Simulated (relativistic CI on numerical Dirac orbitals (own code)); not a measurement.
## Calculated levels, Th VIII

Computed by Dirac-Coulomb-Breit CI, orbitals from a KLI potential per configuration, model QED, unscaled Slater integrals (own radial code, finite nucleus).

CI space (outside the closed core [Xe] 4f14 5d10): 6s2 6p3, 6s 6p4, 6s2 6p2 5f, 6s2 6p2 6d, 6p5, 6s 6p3 6d, 6s2 6p2 6f, 6s2 6p 5f 6d, 6s2 6p2 7s, 6s2 6p 5f 7s, 6s 6p3 5f, 6s2 6p2 6g, 6s 6p2 5f2, 6s2 6p 5f2, 6s2 5f3, 6s2 5f2 6d, 6s 6p 5f2 6d, 6s2 5f2 6f, 6s2 5f2 7s. Double excitations out of closed p, d and f shells are left out; levels of such configurations are missing from the list, as are those of other unlisted configurations, and high levels can miss mixing partners.

The lowest level is 6s2 6p3 2P°_3/2, with 41 % of that term; Hund's rules for 6s2 6p3 give 4S° with J = 3/2, of which the calculation keeps J, while another term leads.

| No. | Configuration | Term | J | E (cm⁻¹) | % | Next component (%) |
| --- | --- | --- | --- | --- | --- | --- |
| 1 | 6s2 6p3 | 2P° | 3/2 | 0 | 41 | 34 4S° |
| 2 | 6s2 6p3 | 4S° | 3/2 | 65693 | 50 | 46 2D° |
| 3 | 6s2 6p3 | 2D° | 5/2 | 75047 | 95 | 3 6s2 6p2 5f 2D° |
| 4 | 6s2 6p3 | 2P° | 1/2 | 92138 | 97 | 1 6s2 6p2 5f 2P° |
| 5 | 6p2(3P) 5f | 4G° | 5/2 | 123124 | 39 | 31 2F° |
| 6 | 6p2(1S) 5f | 2F° | 7/2 | 131107 | 26 | 21 4D° |
| 7 | 6s2 6p3 | 2P° | 3/2 | 158182 | 54 | 24 2D° |
| 8 | 6p2(1D) 5f | 2G° | 7/2 | 185887 | 50 | 46 4G° |
| 9 | 6p2(3P) 5f | 4G° | 5/2 | 187475 | 43 | 35 2D° |
| 10 | 6p2(3P) 5f | 4F° | 3/2 | 193028 | 68 | 16 2D° |
| 11 | 6p2(3P) 5f | 4D° | 7/2 | 193377 | 51 | 27 2G° |
| 12 | 6p2(3P) 5f | 4G° | 9/2 | 193386 | 73 | 11 4F° |
| 13 | 6p2(1D) 5f | 2G° | 9/2 | 196616 | 49 | 39 4F° |
| 14 | 6p2(3P) 5f | 2D° | 5/2 | 197560 | 38 | 33 4D° |
| 15 | 6p2(3P) 6d | 4F | 3/2 | 200755 | 36 | 30 2D |
| 16 | 6p2(1D) 5f | 2F° | 5/2 | 202271 | 48 | 21 4D° |
| 17 | 6s 6p4(3P) | 4P | 5/2 | 203286 | 56 | 13 2D |
| 18 | 6p2(1D) 5f | 2F° | 7/2 | 203557 | 54 | 33 4F° |
| 19 | 6p2(3P) 5f | 4G° | 11/2 | 204192 | 50 | 49 2H° |
| 20 | 6p2(3P) 5f | 4D° | 3/2 | 207070 | 45 | 28 2D° |
| 21 | 6p2(3P) 5f | 4D° | 1/2 | 209083 | 57 | 41 2P° |
| 22 | 6p2(3P) 5f | 2F° | 7/2 | 211128 | 46 | 42 2G° |
| 23 | 6p2(3P) 5f | 2G° | 9/2 | 211293 | 54 | 39 2H° |
| 24 | 6p2(3P) 5f | 2D° | 3/2 | 216657 | 63 | 27 2P° |
| 25 | 6p2(3P) 5f | 2F° | 5/2 | 217019 | 57 | 27 2D° |
| 26 | 6p2(3P) 6d | 4F | 5/2 | 228380 | 25 | 22 4D |
| 27 | 6s 6p4(3P) | 4P | 1/2 | 236651 | 42 | 39 2S |
| 28 | 6s 6p4(3P) | 4P | 3/2 | 239849 | 31 | 24 2D |
| 29 | 6p2(1D) 6d | 2F | 5/2 | 269256 | 46 | 41 4F |
| 30 | 6p2(3P) 6d | 4D | 3/2 | 270132 | 31 | 24 4F |
| 31 | 6p2(3P) 6d | 4D | 1/2 | 270576 | 70 | 17 2P |
| 32 | 6p2(1D) 5f | 2F° | 5/2 | 271818 | 38 | 20 4F° |
| 33 | 6p2(3P) 5f | 4F° | 7/2 | 272693 | 30 | 28 2F° |
| 34 | 6s 6p4(3P) | 4P | 3/2 | 272839 | 35 | 31 6s2 6p2 6d 2P |
| 35 | 6p2(3P) 5f | 4F° | 9/2 | 273861 | 46 | 39 2G° |
| 36 | 6p2(1D) 5f | 2D° | 3/2 | 274576 | 58 | 21 4F° |
| 37 | 6p2(3P) 6d | 4F | 7/2 | 276812 | 55 | 27 2G |
| 38 | 6p2(3P) 5f | 4G° | 11/2 | 277171 | 49 | 48 2H° |
| 39 | 6p2(3P) 7s | 4P | 1/2 | 279833 | 48 | 22 2S |
| 40 | 6p2(3P) 6d | 4D | 7/2 | 280689 | 49 | 33 2F |
| 41 | 6p2(3P) 5f | 2G° | 9/2 | 280761 | 47 | 37 2H° |
| 42 | 6p2(1D) 5f | 2P° | 1/2 | 282123 | 55 | 42 4D° |
| 43 | 6p2(1D) 6d | 2D | 5/2 | 282446 | 28 | 23 6s 6p4 2D |
| 44 | 6p2(1D) 5f | 2P° | 3/2 | 286491 | 51 | 25 2D° |
| 45 | 6p2(1D) 5f | 2D° | 5/2 | 288161 | 54 | 22 2F° |
| 46 | 6p2(1D) 6d | 2G | 9/2 | 288609 | 51 | 46 4F |
| 47 | 6p2(3P) 5f | 2F° | 7/2 | 290823 | 55 | 33 2G° |
| 48 | 6p2(3P) 6d | 4P | 5/2 | 298051 | 32 | 22 2D |
| 49 | 6p2(1D) 6d | 2P | 1/2 | 301108 | 45 | 13 6s 6p4 2P |
| 50 | 6p2(3P) 6d | 4D | 3/2 | 302209 | 33 | 20 6s 6p4 2D |
| 51 | 6p2(1S) 5f | 2F° | 7/2 | 303535 | 76 | 13 4F° |
| 52 | 6p2(1S) 5f | 2F° | 5/2 | 304577 | 84 | 7 4F° |
| 53 | 6p2(3P) 6d | 4P | 3/2 | 306482 | 32 | 26 2P |
| 54 | 6p 5f2(3H) | 4I° | 9/2 | 307607 | 63 | 26 2H° |
| 55 | 6p2(1D) 6d | 2G | 7/2 | 309887 | 38 | 30 2F |
| 56 | 6p2(3P) 6d | 2F | 5/2 | 311920 | 23 | 23 4D |
| 57 | 6p2(1D) 6d | 2S | 1/2 | 312944 | 34 | 26 4P |
| 58 | 6p 5f2(3H) | 4I° | 11/2 | 315950 | 56 | 20 4H° |
| 59 | 6p 5f2(3F) | 4G° | 5/2 | 316520 | 74 | 15 2F° |
| 60 | 6s2 6p 5f2 | 2G° | 9/2 | 317495 | 30 | 21 4H° |
| 61 | 6p 5f2(3F) | 4G° | 7/2 | 318054 | 38 | 28 2G° |
| 62 | 6s 6p3(4S°)<5S°> 5f | 6F | 7/2 | 318254 | 41 | 17 4F |
| 63 | 6p2(3P) 6d | 2D | 3/2 | 318546 | 38 | 16 6s 6p3 5f 6F |
| 64 | 6s 6p3(4S°)<5S°> 5f | 6F | 9/2 | 318691 | 49 | 20 4G |
| 65 | 6s 6p3(4S°)<5S°> 5f | 6F | 5/2 | 319780 | 34 | 13 6s2 6p2 6d 2D |
| 66 | 6s 6p3(4S°)<5S°> 5f | 6F | 1/2 | 321590 | 59 | 28 4D |
| 67 | 6s 6p3(4S°)<5S°> 5f | 6F | 3/2 | 322060 | 39 | 15 4D |
| 68 | 6p 5f2(3F) | 2D° | 3/2 | 322910 | 42 | 42 4F° |
| 69 | 6p 5f2(3F) | 2D° | 5/2 | 322989 | 31 | 25 4F° |
| 70 | 6s 6p3(4S°)<5S°> 5f | 6F | 11/2 | 323194 | 56 | 31 4G |

Energies count from the lowest computed level; ° marks odd parity. Percentages are summed over parent terms; the parents shown are those of the largest component, closed shells are left out there, and <> holds an intermediate term.

The mean weight of the leading LS term, summed over parents, in these 70 levels is 48 %, and that of the leading jj configuration (from the same eigenvectors) 77 %, so jj coupling describes them better and the LS labels are nominal.

At this charge configurations can still be misplaced by up to about 7 % of their energy. Levels and lines within the n = 5 or 6 shells can be off by up to 10 % or somewhat more, and those that change n by about 2 %, since core polarisation is missing. Levels that differ in their count of f electrons can be misplaced by several ten thousand cm⁻¹, since the correlation energy of f electrons is missing or only estimated; rates across such gaps can be off by orders of magnitude.

LS names give the leading component of a level, which can be under half, so a name can repeat, a term be missing and a line seem to break the LS rules.

The calculation behind this took 3.5 s on one thread of Intel Xeon Platinum 8375C (Ice Lake). The host was shared, so the time is rough.
